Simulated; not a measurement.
Two members of one family (Series CuX(C2H4)), computed with an electronic-structure code in the gas phase. The two geometries come from different levels. Binding counts from free atoms in the multiplicity of their measured ground term, without zero-point energy. Names give formal oxidation states. The structures are stationary points that may keep the symmetry of their start.

First: Cu(C2H4)Cl (singlet, charge 0, PBE-D4/def2-SVP geometry).

Cartesian coordinates in Å:
```
Cu 0.2157 -0.8805 -0.8271
C -0.6715 0.1343 0.6902
C 0.4317 0.8401 0.2260
H -1.6911 0.3754 0.3441
H -0.6008 -0.5171 1.5785
H 1.4095 0.7697 0.7326
H 0.3202 1.6623 -0.5017
Cl 0.5862 -2.3841 -2.2426
```

```json
{"level": "PBE-D4/def2-SVP", "HOMO (eV)": "-5.54", "LUMO (eV)": "-2.76", "gap (eV)": "2.78", "binding per atom (eV)": "3.88"}
{"level": "PBE-D4/def2-TZVP", "HOMO (eV)": "-5.95", "LUMO (eV)": "-3.01", "gap (eV)": "2.94", "binding per atom (eV)": "3.80"}
{"level": "r2SCANh-D4/def2-TZVP", "HOMO (eV)": "-6.72", "LUMO (eV)": "-2.55", "gap (eV)": "4.17", "binding per atom (eV)": "3.72"}
{"level": "PBE0-D4/def2-SVP", "HOMO (eV)": "-6.90", "LUMO (eV)": "-1.92", "gap (eV)": "4.98", "binding per atom (eV)": "3.77"}
{"level": "PBE0-D4/def2-TZVPD", "HOMO (eV)": "-7.39", "LUMO (eV)": "-2.19", "gap (eV)": "5.20", "binding per atom (eV)": "3.71"}
```

Metal–donor distances: 2 × C 2.03 Å, 1 × Cl 2.10 Å.

Second: Cu(C2H4)F (singlet, charge 0, B3LYP-D4/def2-SVP geometry).

```tsv
atom	x (Å)	y (Å)	z (Å)
Cu1	0.244	0.407	1.189
C2	0.523	-0.042	-0.789
C3	-0.760	-0.367	-0.415
H4	0.747	0.910	-1.280
H5	1.316	-0.797	-0.812
H6	-1.027	-1.389	-0.127
H7	-1.596	0.318	-0.596
F8	0.552	0.960	2.828
```

Estimate how these quantities change from the first to the second (second minus first).


```
               level  Δ HOMO (eV)  Δ LUMO (eV)  Δ gap (eV)  Δ binding per atom (eV)
     PBE-D4/def2-SVP         0.09         0.23        0.14                     0.09
    PBE-D4/def2-TZVP        -0.04         0.19        0.23                     0.10
r2SCANh-D4/def2-TZVP        -0.07         0.22        0.29                     0.06
    PBE0-D4/def2-SVP        -0.35         0.25        0.60                     0.05
  PBE0-D4/def2-TZVPD        -0.24         0.24        0.48                     0.06
```

Metal–donor distances: 2 × C 2.04 to 2.05 Å, 1 × F 1.76 Å.

Timing: 20 timed runs behind this (inputs of 8 atoms) needed 1 to 26 s of wall time each (median 4.4 s), on 2 to 4 threads of Arm Neoverse V1 or Arm Neoverse V2. For example: PBE-D4/def2-SVP single point (2 runs), 1 to 1.8 s each on 2 to 4 threads; PBE0-D4/def2-SVP single point (2 runs), 1.3 to 2.2 s each on 2 to 4 threads; r2SCANh-D4/def2-TZVP single point (2 runs), 4.1 to 6 s each on 2 to 4 threads; PBE-D4/def2-TZVP single point (6 runs), 1.6 to 10 s each on 2 to 4 threads; PBE-D4/def2-SVP relaxation, 6.5 s on 4 threads; B3LYP-D4/def2-SVP relaxation, 26 s on 2 threads. This isn't a like-for-like benchmark. The hosts were shared with other jobs. The program was a development build.
